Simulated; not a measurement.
Ionisation ladder of rutherfordium, from Rf4+ to Rf11+. Each ion is in the ground configuration listed by NIST, and IE = E(next ion) - E(this ion). All-electron calculation, scalar-relativistic Kohn-Sham, SCAN, spin-polarised, spherical densities, finite nucleus; open shells are filled with parallel spins first (spin-orbit coupling, left out, can overturn this in heavy ions); meta-GGA in the generalised Kohn-Sham scheme; Fermi nuclear charge, rms radius 5.95 fm (estimated from 0.836 A^(1/3) + 0.57 fm). Program: a radial shooting solver on a logarithmic mesh with Libxc functionals.

| species | configuration | IE, Delta-SCF (eV) | -e(HOMO) (eV) | HOMO | <r> HOMO (bohr) | IE, NIST (eV) | kind | error (eV) |
|---|---|---|---|---|---|---|---|---|
| Rf4+ | [Rn] 5f14 | 65.836 | 56.518 | 5f | 0.929 | 64 | theory | +1.836 |
| Rf5+ | [Rn] 5f13 | 85.098 | 75.240 | 5f down | 0.906 | 77 | theory | +8.098 |
| Rf6+ | [Rn] 5f12 | 105.36 | 95.028 | 5f down | 0.886 | 102 | theory | +3.4 |
| Rf7+ | [Rn] 5f11 | 126.54 | 115.76 | 5f down | 0.867 | 119 | theory | +7.5 |
| Rf8+ | [Rn] 5f10 | 148.56 | 137.38 | 5f down | 0.850 | 146 | theory | +2.5 |
| Rf9+ | [Rn] 5f9 | 171.36 | 159.81 | 5f down | 0.834 | 169 | theory | +2.4 |
| Rf10+ | [Rn] 5f8 | 194.87 | 179.48 | 6p down | 1.24 | 193 | theory | +1.9 |
| Rf11+ | [Rn] 5f7 | 226.54 | 199.27 | 6p down | 1.22 | 225 | theory | +1.5 |

Reference values: NIST Atomic Spectra Database (exp. = measured, semi-emp. = semi-empirical, theory = theoretical value adopted there). The ionisation energy per charge of the ion left behind rises most, in proportion, at Rf5+ ([Rn] 5f13), from 13.167 to 14.183 eV. Open shells are spherical and high-spin; term and fine-structure splittings are not resolved. Spin-orbit splitting is averaged out at the scalar-relativistic level.

Timing: 9 timed runs behind this needed 0.39 to 0.45 s of wall time each (median 0.42 s), on one thread (processor not recorded).
